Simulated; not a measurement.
All-electron atom: Sg14+ in [Rn] 5f6. All-electron calculation, Dirac Kohn-Sham, LDA (Slater exchange, Perdew-Wang correlation), spin-unpolarised, spherical densities, point nucleus; open shells are shared between the two j in proportion to 2j + 1. Program: a radial shooting solver on a logarithmic mesh with Libxc functionals.

Spin-orbit splittings of the eigenvalues, e(l+1/2) - e(l-1/2), with zeta = 2 splitting/(2l+1) and mean radii in bohr:

shell  occ.  splitting (eV)  zeta (eV)  <r> j=l-1/2  <r> j=l+1/2
2p        6            7986       5324      0.03521      0.04759
3p        6            1908       1272       0.1092       0.1313
3d       10           346.5      138.6       0.1122       0.1184
4p        6           532.8      355.2       0.2486       0.2897
4d       10           90.56      36.22       0.2817       0.2930
4f       14           26.08      7.452       0.2730       0.2783
5p        6           150.6      100.4       0.5121       0.5904
5d       10           22.88      9.152       0.6253       0.6482
5f        6           5.009      1.431       0.7359       0.7479
6p        6           40.99      27.33        1.020        1.159

Run time: the run behind this took 0.19 s on one thread (processor not recorded).
